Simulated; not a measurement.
Reaction (ligand exchange at a Ga–C bond): `CS[CH2][GaH2]` + `[CH3][AlH][SH]` → `[CH3][AlH][S][GaH2]` + `CSC`

Computed with an electronic-structure code on PBE0-D4/def2-TZVP structures; ΔE is electronic, products minus reactants. CBS: MP2 limit from def2 TZ/QZ plus the TZ coupled-cluster correction, frozen cores. This one scheme is used for every species. DFT in def2-TZVPP. B3LYP here is the variant with VWN-RPA as its local correlation; programs differ in this. For Ga outer-core shells are correlated without core-valence functions, which leaves a few kJ/mol of doubt a bond. Scalar relativity is left out up to krypton. Each species was taken in one conformer, which may not be the lowest. Close contacts that the SMILES don't draw, and that count in the energies: Ga···S 2.54 Å in `CS[CH2][GaH2]`.

`CS[CH2][GaH2]`:

```xyz
11

C     0.656   -0.013   -1.564
S    -0.742   -0.703   -0.667
C    -0.014   -0.871    1.008
Ga   -0.880    0.883    1.309
H     0.287    0.328   -2.531
H     1.414   -0.783   -1.714
H     1.080    0.834   -1.024
H     1.066   -0.978    0.932
H    -0.454   -1.746    1.481
H    -0.089    2.160    0.863
H    -2.323    0.889    1.907
```

`[CH3][AlH][SH]`:

```xyz
8

C    -1.123    0.673   -0.395
Al    0.275   -0.396    0.429
S     2.247   -0.430   -0.520
H    -1.977    0.047   -0.674
H    -0.779    1.192   -1.292
H    -1.502    1.424    0.306
H     0.086   -1.252    1.749
H     2.773   -1.258    0.398
```

`[CH3][AlH][S][GaH2]`:

Z-matrix (Å, degrees):
```
C
Al 1 1.945
H 1 1.095 2 110.7
H 1 1.092 2 112.7 3 -121.2
H 1 1.095 2 110.6 3 117.7
S 2 2.189 1 118.2 3 121.7
H 2 1.585 1 122.9 3 -58.4
Ga 6 2.206 2 101.5 1 -179.8
H 8 1.562 6 114.8 2 -180.0
H 8 1.562 6 119.4 2 -0.1
```

`CSC`:

Cartesian coordinates in Å:
```
C -0.652 -0.333 1.157
S -0.148 1.141 0.266
C 0.647 0.372 -1.148
H -1.344 -0.936 0.565
H -1.162 -0.004 2.063
H 0.211 -0.938 1.441
H -0.059 -0.237 -1.716
H 1.011 1.176 -1.790
H 1.497 -0.240 -0.839
```

CCSD(T)/CBS gives -96.0 kJ/mol.

Q: Another level gave -98.0 kJ/mol. Which?
A. r2SCANh-D4/def2-TZVPP
B. BHLYP-D4/def2-TZVPP
C. B3LYP-D4/def2-TZVPP
D. B3LYP/def2-TZVPP

A: A. r2SCANh-D4 -98.0, BHLYP-D4 -110.7, B3LYP -106.6, B3LYP-D4 -102.3 kJ/mol.

Largest T1 diagnostic among the species: 0.013.

At CCSD(T), def2-SVP lies −7.4 kJ/mol from the extrapolated value and def2-TZVPP +0.2 kJ/mol. From r2SCAN to r2SCAN0 (25 % exact exchange), in def2-TZVPP and without D4, ΔE moves by −5.2 kJ/mol.

CCSD(T)/CBS has its own doubt, a few kJ/mol and more with outer-core shells, so smaller differences from it don't rank the levels.

Wall-clock times of runs on species here (8 to 11 atoms): PBE0-D4/def2-TZVPP single point (4 runs), 2 to 3.1 s each; BHLYP-D4/def2-TZVPP single point (4 runs), 2 to 3.7 s each; CCSD(T)/def2-SVP single point (4 runs), 1.6 to 5.5 s each; r2SCANh-D4/def2-TZVPP single point (4 runs), 3.3 to 5 s each; CCSD(T)/def2-TZVPP single point (4 runs), 27 to 97 s each; PBE0-D4/def2-TZVP vibrational analysis (4 runs), 67 s to 2.4 min each. They ran on 2 to 4 threads of AMD EPYC 9R14 or Intel Xeon Platinum 8488C (where recorded). Some hosts were shared, so the times are rough. The program was a development build.
